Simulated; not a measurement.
**Nudged elastic band run: CH₇BFN**

Input file:

```yaml
crystal:
  periodic: [false, false, false]
  atoms:
    - { symbol: B, position_ang: [-0.137958, 0.346505, 0.203692] }
    - { symbol: "N", position_ang: [-0.111971, 0.00761, 1.574246] }
    - { symbol: H, position_ang: [-0.950677, -0.166215, 2.093307] }
    - { symbol: H, position_ang: [0.67143, 0.228344, 2.156591] }
    - { symbol: H, position_ang: [0.8987, 0.712424, -0.285637] }
    - { symbol: C, position_ang: [-1.451897, 0.231206, -0.665367] }
    - { symbol: H, position_ang: [-2.323672, -0.12934, -0.113619] }
    - { symbol: H, position_ang: [-1.698159, 1.20974, -1.091424] }
    - { symbol: H, position_ang: [-1.283825, -0.437443, -1.515172] }
    - { symbol: F, position_ang: [0.62515, -2.724854, 0.891194] }
    - { symbol: H, position_ang: [0.40368, -1.896779, 1.195189] }
basis:
  gaussian: { orbitals: def2-SVP }
hamiltonian:
  xc: hf
neb:
  order_check: false
  images: 7
  f_tol: 0.03
  max_iterations: 60
  final_atoms:
    - { symbol: B, position_ang: [-0.01024407, -0.56607674, 0.00043116] }
    - { symbol: "N", position_ang: [-0.00440955, -0.25935252, 1.67281554] }
    - { symbol: H, position_ang: [-0.83881228, -0.62982424, 2.10070763] }
    - { symbol: H, position_ang: [0.05319377, 0.72512926, 1.87673334] }
    - { symbol: H, position_ang: [1.04638847, -0.07601318, -0.37255955] }
    - { symbol: C, position_ang: [-1.34804773, 0.09730263, -0.59984652] }
    - { symbol: H, position_ang: [-2.26165801, -0.32458238, -0.16254777] }
    - { symbol: H, position_ang: [-1.3835837, 1.18514764, -0.46943549] }
    - { symbol: H, position_ang: [-1.3972558, -0.09137813, -1.67604108] }
    - { symbol: F, position_ang: [-0.00543836, -1.95865704, -0.0133111] }
    - { symbol: H, position_ang: [0.79066826, -0.7204973, 2.08605385] }
  initial_path:
    images:
      - { positions_ang: [[-0.137958, 0.346505, 0.203692], [-0.111971, 0.00761, 1.574246], [-0.950677, -0.166215, 2.093307], [0.67143, 0.228344, 2.156591], [0.8987, 0.712424, -0.285637], [-1.451897, 0.231206, -0.665367], [-2.323672, -0.12934, -0.113619], [-1.698159, 1.20974, -1.091424], [-1.283825, -0.437443, -1.515172], [0.62515, -2.724854, 0.891194], [0.40368, -1.896779, 1.195189]] }
      - { positions_ang: [[-0.10248146, 0.25758779, 0.15264012], [-0.07766712, -0.00719952, 1.65540713], [-0.92681546, -0.20020489, 2.17831198], [0.73297277, 0.21506497, 2.22347394], [0.93077581, 0.52584956, -0.36615891], [-1.43631667, 0.18835971, -0.69492501], [-2.23808999, -0.31057353, -0.22724635], [-1.76292561, 1.14584539, -0.93150414], [-1.26245914, -0.29620674, -1.6050967], [0.4739322, -2.43302752, 0.78730664], [0.30987566, -1.70429722, 1.2707913]] }
      - { positions_ang: [[-0.06700493, 0.16867057, 0.10158825], [-0.04336323, -0.02200904, 1.73656826], [-0.90295392, -0.23419479, 2.26331695], [0.79451553, 0.20178594, 2.29035688], [0.96285163, 0.33927512, -0.44668081], [-1.42073634, 0.14551343, -0.72448302], [-2.15250798, -0.49180706, -0.34087371], [-1.82769221, 1.08195077, -0.77158429], [-1.24109328, -0.15497047, -1.6950214], [0.3227144, -2.14120103, 0.68341928], [0.21607133, -1.51181544, 1.3463936]] }
      - { positions_ang: [[-0.03152839, 0.07975336, 0.05053637], [-0.00905935, -0.03681855, 1.81772939], [-0.87909238, -0.26818468, 2.34832193], [0.8560583, 0.1885069, 2.35723982], [0.99492744, 0.15270068, -0.52720272], [-1.40515601, 0.10266714, -0.75404103], [-2.06692597, -0.67304059, -0.45450106], [-1.89245882, 1.01805616, -0.61166443], [-1.21972742, -0.01373421, -1.78494609], [0.1714966, -1.84937455, 0.57953192], [0.12226699, -1.31933366, 1.4219959]] }
      - { positions_ang: [[0.00394815, -0.00916386, -0.0005155], [0.02524454, -0.05162807, 1.89889052], [-0.85523084, -0.30217458, 2.43332691], [0.91760106, 0.17522787, 2.42412276], [1.02700325, -0.03387376, -0.60772463], [-1.38957568, 0.05982086, -0.78359904], [-1.98134396, -0.85427412, -0.56812841], [-1.95722542, 0.95416155, -0.45174458], [-1.19836156, 0.12750205, -1.87487079], [0.02027881, -1.55754806, 0.47564456], [0.02846266, -1.12685187, 1.49759819]] }
      - { positions_ang: [[0.00040009, -0.14839208, -0.00027884], [0.01783102, -0.10355918, 1.84237178], [-0.8511262, -0.38408699, 2.35017209], [0.70149924, 0.31270322, 2.28727541], [1.03184956, -0.04440862, -0.54893336], [-1.37919369, 0.0691913, -0.73766091], [-2.05142247, -0.72185119, -0.46673325], [-1.81381499, 1.01190807, -0.45616731], [-1.24808512, 0.07278201, -1.82516336], [0.01384951, -1.65782531, 0.35340565], [0.21901406, -1.02526323, 1.64471211]] }
      - { positions_ang: [[-0.00314796, -0.2876203, -4.217e-05], [0.01041749, -0.1554903, 1.78585303], [-0.84702156, -0.46599941, 2.26701727], [0.48539742, 0.45017856, 2.15042805], [1.03669586, -0.05494347, -0.49014209], [-1.3688117, 0.07856174, -0.69172278], [-2.12150098, -0.58942825, -0.36533809], [-1.67040456, 1.06965459, -0.46059003], [-1.29780868, 0.01806196, -1.77545594], [0.00742022, -1.75810255, 0.23116673], [0.40956546, -0.92367458, 1.79182602]] }
      - { positions_ang: [[-0.00669601, -0.42684852, 0.00019449], [0.00300397, -0.20742141, 1.72933429], [-0.84291692, -0.54791183, 2.18386245], [0.26929559, 0.58765391, 2.0135807], [1.04154216, -0.06547832, -0.43135082], [-1.35842971, 0.08793218, -0.64578465], [-2.1915795, -0.45700531, -0.26394293], [-1.52699413, 1.12740112, -0.46501276], [-1.34753224, -0.03665808, -1.72574851], [0.00099093, -1.8583798, 0.10892782], [0.60011686, -0.82208594, 1.93893993]] }
      - { positions_ang: [[-0.01024407, -0.56607674, 0.00043116], [-0.00440955, -0.25935252, 1.67281554], [-0.83881228, -0.62982424, 2.10070763], [0.05319377, 0.72512926, 1.87673334], [1.04638847, -0.07601318, -0.37255955], [-1.34804773, 0.09730263, -0.59984652], [-2.26165801, -0.32458238, -0.16254777], [-1.3835837, 1.18514764, -0.46943549], [-1.3972558, -0.09137813, -1.67604108], [-0.00543836, -1.95865704, -0.0133111], [0.79066826, -0.7204973, 2.08605385]] }
```

Command:

```bash
$ dft run input.yaml --threads 1 --pin off --max-ram 2048MiB --backend cpu --events-out ev --progress --plain --runs-dir out
```

Output, in part (warnings, iteration lines, the closing report on the highest movable image, with atoms numbered from 0):

```
NEB end point (image 0): max|allowed force component| = 1.918e-2 eV/Å (the criterion of neb.relax_end_points is 1.000e-2)
NEB end point (image 8): max|allowed force component| = 1.428e-2 eV/Å (the criterion of neb.relax_end_points is 1.000e-2)
NEB iter   1: max|band force component| = 1.215e1 eV/Å  barrier→ = 3.2156 eV  barrier← = 3.8983 eV  Δτ_max = 0.2000 Å  (308 SCF iters)
NEB iter   2: max|band force component| = 2.272e0 eV/Å  barrier→ = 1.6638 eV  barrier← = 2.3465 eV  Δτ_max = 0.2000 Å  (226 SCF iters)
NEB iter   3: max|band force component| = 4.293e0 eV/Å  barrier→ = 1.1141 eV  barrier← = 1.7968 eV  Δτ_max = 0.1012 Å  (230 SCF iters)
NEB iter   4: max|band force component| = 1.111e0 eV/Å  barrier→ = 0.7870 eV  barrier← = 1.4697 eV  Δτ_max = 0.1979 Å  (231 SCF iters)
NEB iter   5: max|band force component| = 7.616e-1 eV/Å  barrier→ = 0.9557 eV  barrier← = 1.6383 eV  Δτ_max = 0.1145 Å  (228 SCF iters)
NEB iter   6: max|band force component| = 7.089e-1 eV/Å  barrier→ = 0.8377 eV  barrier← = 1.5204 eV  Δτ_max = 0.1032 Å  (236 SCF iters)
NEB iter   7: max|band force component| = 1.473e0 eV/Å  barrier→ = 0.6744 eV  barrier← = 1.3571 eV  CI = image 4  Δτ_max = 0.2000 Å  (236 SCF iters)
NEB iter   8: max|band force component| = 8.371e-1 eV/Å  barrier→ = 1.1420 eV  barrier← = 1.8247 eV  CI = image 4  Δτ_max = 0.1178 Å  (239 SCF iters)
NEB iter   9: max|band force component| = 5.829e-1 eV/Å  barrier→ = 1.0734 eV  barrier← = 1.7561 eV  CI = image 4  Δτ_max = 0.0855 Å  (235 SCF iters)
NEB iter  10: max|band force component| = 2.109e-1 eV/Å  barrier→ = 1.0683 eV  barrier← = 1.7510 eV  CI = image 4  Δτ_max = 0.0444 Å  (237 SCF iters)
NEB iter  11: max|band force component| = 1.442e-1 eV/Å  barrier→ = 1.0649 eV  barrier← = 1.7476 eV  CI = image 4  Δτ_max = 0.0456 Å  (227 SCF iters)
NEB iter  12: max|band force component| = 7.082e-2 eV/Å  barrier→ = 1.0625 eV  barrier← = 1.7451 eV  CI = image 4  Δτ_max = 0.0117 Å  (224 SCF iters)
NEB iter  13: max|band force component| = 3.679e-2 eV/Å  barrier→ = 1.0621 eV  barrier← = 1.7448 eV  CI = image 4  Δτ_max = 0.0063 Å  (202 SCF iters)
NEB iter  14: max|band force component| = 3.142e-2 eV/Å  barrier→ = 1.0620 eV  barrier← = 1.7447 eV  CI = image 4  Δτ_max = 0.0094 Å  (181 SCF iters)
NEB iter  15: max|band force component| = 1.717e-2 eV/Å  barrier→ = 1.0619 eV  barrier← = 1.7446 eV  CI = image 4  Δτ_max = 0.0000 Å  (449 SCF iters)
Total energy: -5996.32493127 eV, -220.3608767690 hartree
Atom 0 at    -0.008913    -0.099268     0.166878 Å, force    -0.000724     0.003189    -0.005791 eV/Å
Atom 1 at    -0.071642    -0.212880     1.698957 Å, force    -0.000050     0.005634     0.000802 eV/Å
Atom 2 at    -0.963989    -0.071235     2.136610 Å, force    -0.000175     0.000234    -0.000099 eV/Å
Atom 3 at     0.654842     0.238699     2.223080 Å, force    -0.000890     0.001419     0.000637 eV/Å
Atom 4 at     1.017376     0.359769    -0.250225 Å, force    -0.000974    -0.000660     0.001289 eV/Å
Atom 5 at    -1.372626     0.064830    -0.617909 Å, force    -0.000671    -0.000331    -0.001356 eV/Å
Atom 6 at    -2.191627    -0.507948    -0.173731 Å, force     0.001451    -0.000398     0.001213 eV/Å
Atom 7 at    -1.666316     1.120312    -0.623246 Å, force     0.000801     0.000585     0.000709 eV/Å
Atom 8 at    -1.271406    -0.246654    -1.659013 Å, force    -0.000237     0.000521     0.000415 eV/Å
Atom 9 at     0.330567    -1.866434     0.265979 Å, force    -0.000299     0.002630     0.001392 eV/Å
Atom 10 at     0.184534    -1.397993     1.275621 Å, force     0.001769    -0.012822     0.000788 eV/Å
Dipole moment:    -0.158842     0.402784     0.642373 e Å
```

The run converged. Neighbouring images differ by up to 1.4 eV, so the band resolves the path poorly. A vibrational analysis at the climbing image gives one clearly imaginary mode, 1517i cm⁻¹: a first-order saddle point. The orbitals stay closed-shell, which can raise the energy where a bond breaks towards radicals; this wasn't checked here.

Final band (atoms are numbered from 1 in the order of the input):

```json
{"image": "0", "path coordinate (Å)": "0.00", "energy (kcal/mol)": "0.0", "F10–H11 (Å)": "0.91", "B1–F10 (Å)": "3.24", "N2–H11 (Å)": "2.01"}
{"image": "1", "path coordinate (Å)": "0.45", "energy (kcal/mol)": "0.3", "F10–H11 (Å)": "0.91", "B1–F10 (Å)": "3.06", "N2–H11 (Å)": "2.01"}
{"image": "2", "path coordinate (Å)": "0.91", "energy (kcal/mol)": "1.8", "F10–H11 (Å)": "0.91", "B1–F10 (Å)": "2.71", "N2–H11 (Å)": "1.93"}
{"image": "3", "path coordinate (Å)": "1.36", "energy (kcal/mol)": "9.4", "F10–H11 (Å)": "0.93", "B1–F10 (Å)": "2.24", "N2–H11 (Å)": "1.67"}
{"image": "4", "path coordinate (Å)": "1.82", "energy (kcal/mol)": "24.5", "F10–H11 (Å)": "1.12", "B1–F10 (Å)": "1.80", "N2–H11 (Å)": "1.28"}
{"image": "5", "path coordinate (Å)": "2.41", "energy (kcal/mol)": "-7.4", "F10–H11 (Å)": "1.77", "B1–F10 (Å)": "1.45", "N2–H11 (Å)": "1.02"}
{"image": "6", "path coordinate (Å)": "3.00", "energy (kcal/mol)": "-14.4", "F10–H11 (Å)": "2.29", "B1–F10 (Å)": "1.39", "N2–H11 (Å)": "1.01"}
{"image": "7", "path coordinate (Å)": "3.59", "energy (kcal/mol)": "-15.3", "F10–H11 (Å)": "2.41", "B1–F10 (Å)": "1.39", "N2–H11 (Å)": "1.01"}
{"image": "8", "path coordinate (Å)": "4.19", "energy (kcal/mol)": "-15.7", "F10–H11 (Å)": "2.56", "B1–F10 (Å)": "1.39", "N2–H11 (Å)": "1.01"}
```

Run time: 2.3 min on 1 thread of Arm Neoverse V2, on a shared host, peak memory 0.16 GiB.
